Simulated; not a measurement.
Start from `C[SiH]([AlH2])Cl` and change one element to get `B[SiH](C)Cl`.

PBE0-D4/def2-TZVP geometries, multiplicity 1.

```json
{"property": "HOMO energy (ωB97M-V/def2-TZVPP) / eV", "`C[SiH]([AlH2])Cl`": "-9.31"}
{"property": "LUMO energy (PBE/def2-TZVPP) / eV", "`C[SiH]([AlH2])Cl`": "-2.96"}
{"property": "HOMO–LUMO gap (B3LYP/def2-TZVPP) / eV", "`C[SiH]([AlH2])Cl`": "4.73"}
{"property": "HOMO–LUMO gap (PBE0/def2-TZVPP) / eV", "`C[SiH]([AlH2])Cl`": "5.11"}
{"property": "size of the dipole moment (PBE/def2-TZVPP) / D", "`C[SiH]([AlH2])Cl`": "1.74"}
{"property": "HOMO–LUMO gap (ωB97M-V/def2-TZVPP) / eV", "`C[SiH]([AlH2])Cl`": "8.72"}
```

Task: What does the change do to each property? (Best estimate.)

Result: The calculation gave: 
```json
{"property": "HOMO energy (ωB97M-V/def2-TZVPP) / eV", "`B[SiH](C)Cl`": "-10.15", "shift": "-0.84"}
{"property": "LUMO energy (PBE/def2-TZVPP) / eV", "`B[SiH](C)Cl`": "-3.43", "shift": "-0.47"}
{"property": "HOMO–LUMO gap (B3LYP/def2-TZVPP) / eV", "`B[SiH](C)Cl`": "5.17", "shift": "0.44"}
{"property": "HOMO–LUMO gap (PBE0/def2-TZVPP) / eV", "`B[SiH](C)Cl`": "5.56", "shift": "0.45"}
{"property": "size of the dipole moment (PBE/def2-TZVPP) / D", "`B[SiH](C)Cl`": "1.87", "shift": "0.13"}
{"property": "HOMO–LUMO gap (ωB97M-V/def2-TZVPP) / eV", "`B[SiH](C)Cl`": "9.67", "shift": "0.95"}
```

With PBE0 the HOMO falls by 0.68 eV and the LUMO falls by 0.23 eV, so the gap widens by about 0.45 eV. PBE moves the HOMO by -0.57 eV and ωB97M-V by -0.84 eV. Dipoles are sizes alone; their direction can turn.

B3LYP here is the variant with VWN-RPA as its local correlation; programs differ in this.

Wall-clock times of runs on species here (10 atoms): PBE0-D4/def2-TZVPP single point (2 runs), 4.1 to 5.5 s each; B97M-V/def2-TZVPP single point (2 runs), 12 to 15 s each; wB97M-V/def2-TZVPP single point (2 runs), 16 to 21 s each; PBE0-D4/def2-TZVP relaxation (2 runs), 31 to 86 s each; PBE0-D4/def2-TZVP vibrational analysis (2 runs), 2.7 to 3.5 min each. They ran on 2 threads of Arm Neoverse V1 or Arm Neoverse V2. The hosts were shared, and the program was a development build.
